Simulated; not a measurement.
A set of 12 reactions (hydrogenolysis), with CCSD(T)/CBS values in kJ/mol:

```
                                                reaction      ΔE
             `FB1OC[SiH]1Cl` + H₂ → `FB1OC[SiH2]1` + HCl    74.7
      `C[NH][Al]([CH3])[F]` + H₂ → `C[NH][AlH][F]` + CH₄   -21.6
             `OC([SiH3])(S)S` + H₂ → `OC([SiH3])S` + H₂S   -62.6
                     `FB1C[Te]1` + H₂ → `B1C[Te]1` + H–F    86.8
                `C[SiH](Cl)Cl` + H₂ → `Cl[SiH2]Cl` + CH₄   -10.9
                               `NCSP` + H₂ → `CSP` + NH₃   -81.4
               `NCC(=O)[SeH]` + H₂ → `CC(=O)[SeH]` + NH₃   -91.8
`N[CH]1[SiH2][GeH2]1` + H₂ → `[CH2]1[SiH2][GeH2]1` + NH₃  -115.5
      `[AlH2][BH]C[SeH]` + H₂ → `[BH2][AlH2]` + `C[SeH]`    12.2
                `O=C[Te][SiH3]` + H₂ → `O=C[TeH]` + SiH₄    41.3
                   `C=CB(Cl)CO` + H₂ → `C=CB(C)Cl` + H₂O  -130.6
                        `CC/C=C\Br` + H₂ → `C=CCC` + HBr   -66.5
```

Isolated molecules relaxed with PBE0-D4/def2-TZVP; ΔE leaves out vibrations. CCSD(T)/CBS adds triple-zeta CCSD(T) − MP2 to the extrapolated MP2 energy (def2 sets, frozen cores). This one scheme is used for every species. DFT in def2-TZVPP. B3LYP here is the variant with VWN-RPA as its local correlation; programs differ in this. Elements past krypton have def2 core potentials. For Br, Ge, Se, Te outer-core shells are correlated without core-valence functions, which leaves a few kJ/mol of doubt a bond. Scalar relativity is left out up to krypton. One conformer a species, not always the lowest. Close contacts that the SMILES don't draw, and that count in the energies: Se···Al 2.75 Å in `[AlH2][BH]C[SeH]`.

(1) Give the mean, mean absolute and largest difference (level minus CCSD(T)/CBS, kJ/mol) for: PBE-D4, r2SCAN-D4, PBE0-D4, B3LYP-D4, ωB97M-V, r2SCAN, PBE0, HF/def2-TZVPP, SCS-MP2/def2-TZVPP, CCSD/def2-TZVPP, CCSD(T)/def2-TZVPP, SCS-MP2/def2-QZVPP, HF/CBS(def2), CCSD/CBS(def2). (Best estimate.)

The largest T1 diagnostic in the set is 0.018, for `B1C[Te]1` (customary mark 0.02).

CCSD(T)/CBS is a level of theory with its own doubt, and the functionals carry their triple-zeta basis error, so these figures describe this set and don't rank the functionals.

Results:

(1) Computed: 
```
             level   mean  mean absolute  largest
            PBE-D4    7.6            7.6     12.1
         r2SCAN-D4    5.1            5.1     16.9
           PBE0-D4    2.2            2.7      6.7
          B3LYP-D4    1.3            4.8     13.9
           ωB97M-V    0.9            3.2     12.0
            r2SCAN    3.7            3.9     16.6
              PBE0   -2.8            4.2    -10.5
     HF/def2-TZVPP  -22.5           23.0    -52.3
SCS-MP2/def2-TZVPP   -1.5            3.4     -9.1
   CCSD/def2-TZVPP   -6.9            7.4    -15.7
CCSD(T)/def2-TZVPP   -1.7            3.3     -9.3
SCS-MP2/def2-QZVPP   -0.8            2.2     -7.4
      HF/CBS(def2)  -22.8           23.5    -53.2
    CCSD/CBS(def2)   -5.2            5.2     -9.4
```

Wall times of runs on species here (2 to 12 atoms): PBE-D4/def2-TZVPP single point (34 runs), 0.1 to 3.8 s each on 2 to 4 threads; B3LYP-D4/def2-TZVPP single point (34 runs), 0.1 to 7 s each on 2 to 4 threads; CCSD(T)/def2-QZVPP single point (10 runs), 0.15 s to 3.7 min each on 2 threads; wB97M-V/def2-TZVPP single point (34 runs), 0.15 to 17 s each on 2 to 4 threads; MP2/def2-QZVPP single point (24 runs), 7 to 45 s each on 2 to 4 threads; PBE0-D4/def2-TZVP vibrational analysis (28 runs), 0.15 s to 3.3 min each on 2 to 4 threads. They ran on various AMD EPYC, Arm Neoverse and Intel Xeon processors (where recorded). Some hosts were shared, and the program was a development build.
